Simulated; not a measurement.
`C[CH](C)[SnH3]` + `C#CN` → `C#C[NH][SnH3]` + `CCC`  (ligand exchange at the Sn–C bond)

Gas-phase electronic energies from the program, PBE0-D4/def2-TZVP geometries. CBS: MP2 limit from def2 TZ/QZ plus the TZ coupled-cluster correction, frozen cores. This one scheme is used for every species. Functionals use def2-TZVPP. def2 core potentials past Kr. For Sn outer-core shells are correlated without core-valence functions, which leaves a few kJ/mol of doubt a bond. One conformer a species, not always the lowest.

```json
{"level": "PBE-D4", "ΔE (kcal/mol)": "-7.5", "difference from CCSD(T)/CBS": "0.4"}
{"level": "revPBE-D4", "ΔE (kcal/mol)": "-7.7", "difference from CCSD(T)/CBS": "0.2"}
{"level": "r2SCAN-D4", "ΔE (kcal/mol)": "-8.9", "difference from CCSD(T)/CBS": "-1.0"}
{"level": "PBE0-D4", "ΔE (kcal/mol)": "-7.9", "difference from CCSD(T)/CBS": "0.0"}
{"level": "r2SCAN0-D4", "ΔE (kcal/mol)": "-8.9", "difference from CCSD(T)/CBS": "-1.0"}
{"level": "CAM-B3LYP-D4", "ΔE (kcal/mol)": "-9.7", "difference from CCSD(T)/CBS": "-1.8"}
{"level": "ωB97X-V", "ΔE (kcal/mol)": "-9.0", "difference from CCSD(T)/CBS": "-1.1"}
{"level": "PBE-QIDH", "ΔE (kcal/mol)": "-8.5", "difference from CCSD(T)/CBS": "-0.6"}
{"level": "PBE", "ΔE (kcal/mol)": "-8.3", "difference from CCSD(T)/CBS": "-0.4"}
{"level": "BHLYP", "ΔE (kcal/mol)": "-11.0", "difference from CCSD(T)/CBS": "-3.1"}
{"level": "LC-ωPBE", "ΔE (kcal/mol)": "-9.2", "difference from CCSD(T)/CBS": "-1.3"}
{"level": "CCSD/def2-SVP", "ΔE (kcal/mol)": "-9.4", "difference from CCSD(T)/CBS": "-1.5"}
{"level": "MP2/def2-TZVPP", "ΔE (kcal/mol)": "-7.7", "difference from CCSD(T)/CBS": "0.2"}
{"level": "SCS-MP2/def2-TZVPP", "ΔE (kcal/mol)": "-8.9", "difference from CCSD(T)/CBS": "-1.0"}
{"level": "CCSD/def2-TZVPP", "ΔE (kcal/mol)": "-8.4", "difference from CCSD(T)/CBS": "-0.5"}
{"level": "CCSD(T)/def2-TZVPP", "ΔE (kcal/mol)": "-8.0", "difference from CCSD(T)/CBS": "-0.1"}
{"level": "CCSD(T)/CBS", "ΔE (kcal/mol)": "-7.9", "difference from CCSD(T)/CBS": "0"}
```

Largest T1 diagnostic among the species: 0.014.

The D4 term adds +1.2 kcal/mol with B3LYP and +0.7 kcal/mol with PBE0; it sums over pairs of atoms, weighted by their polarisabilities, and B3LYP, whose exchange is more repulsive, gets the larger term. At CCSD(T), def2-SVP lies −1.2 kcal/mol from the extrapolated value and def2-TZVPP −0.1 kcal/mol. Leaving LDA and LC-ωPBE aside and taking each functional with its dispersion term where it has one, the values, not all of them listed here, spread over 2.6 kcal/mol, from B97M-V to PBE-D4. LDA lies +1.9 kcal/mol from PBE without D4.

B3LYP here is the variant with VWN-RPA as its local correlation; programs differ in this.

CCSD(T)/CBS has its own doubt, a few kJ/mol and more with outer-core shells, so smaller differences from it don't rank the levels.

Wall times of runs on species here (6 to 14 atoms): revPBE-D4/def2-TZVPP single point (4 runs), 0.5 to 2.7 s each; CAM-B3LYP-D4/def2-TZVPP single point (4 runs), 0.65 to 4.3 s each; B3LYP-D4/def2-TZVPP single point (4 runs), 0.75 to 6.5 s each; r2SCAN-D4/def2-TZVPP single point (4 runs), 0.95 to 6.5 s each; B97M-V/def2-TZVPP single point (4 runs), 1.4 to 12 s each; PBE0-D4/def2-TZVP vibrational analysis (4 runs), 15 s to 3.1 min each. They ran on 2 to 4 threads of Arm Neoverse V1 or Arm Neoverse V2 (where recorded). Some hosts were shared, and the program was a development build.
